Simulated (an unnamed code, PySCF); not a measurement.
Energy difference 6 R1 + R2 → P1 + 2 P2 + P3 + 3 P4, each structure at its B3LYP-D3(BJ)/def2-SVP stationary point, reached from a drawn start (curvature not checked).
R1: H2 (SMILES [H][H]), charge 0, multiplicity 1.
P1, H2O (SMILES O) (charge 0, multiplicity 1):
```xyz
3

O      0.0000     0.0000     0.4007
H      0.0000     0.7570    -0.2004
H      0.0000    -0.7570    -0.2004
```
P2, HCl (SMILES Cl) (charge 0, multiplicity 1, Z-matrix in Å and degrees):
```
Cl
H 1 1.2895
```
P3, NH3 (SMILES N) (charge 0, multiplicity 1):
```xyz
4

N      0.00000    -0.00002     0.30627
H      0.00000     0.93747    -0.10213
H      0.81190    -0.46878    -0.10212
H     -0.81190    -0.46878    -0.10212
```
P4, SiH4 (SMILES [SiH4]) (charge 0, multiplicity 1):
```xyz
5

Si     0.000     0.000     0.000
H      0.861     0.861     0.861
H     -0.861    -0.861     0.861
H     -0.861     0.861    -0.861
H      0.861    -0.861    -0.861
```
R2, Cl2H7NOSi3 (SMILES [SiH3]N[Si](Cl)(Cl)O[SiH3]) (charge 0, multiplicity 1):
```xyz
14

Si     0.22567    -0.08592    -0.42323
O      1.16037     0.73045     0.64335
Si     2.77693     1.02863     0.97210
N     -1.35282    -0.17908     0.21228
Si    -2.79473    -0.84981    -0.52685
Cl     1.05163    -1.95736    -0.74737
Cl     0.24406     0.86637    -2.25705
H      3.30946    -0.04454     1.85391
H      3.55066     1.07193    -0.29880
H      2.85479     2.33992     1.66621
H     -1.43522     0.22073     1.14547
H     -3.39305    -1.90076     0.34532
H     -3.82649     0.20081    -0.76275
H     -2.37126    -1.44147    -1.82251
```

P less R. No zero-point or thermal terms. One arrangement of each flexible species, with no search for the lowest.

Frozen-core correlation throughout. CBS: X⁻³ extrapolation of the correlation energy, Hartree–Fock from the larger set.

Run with the unnamed code (Gaussian basis) for Hartree–Fock, density functionals and correlated methods; PySCF for the D3/D4 terms. Each number belongs to the level named beside it.

Question: Give the reaction energy at the level SCS-MP2/cc-pV(D+d)Z.

Answer: 3.40 eV

Question: Estimate the reaction energy that MP2/CBS(cc-pV(T+d)Z, cc-pV(Q+d)Z) + ΔCCSD(T)/cc-pV(D+d)Z returns for this input.

Answer: 4.15 eV

Question: What is the computed reaction energy (PBE-D3(BJ)/def2-TZVPP)?

Answer: 3.86 eV

The unnamed code is a quantum-chemistry and plane-wave program.
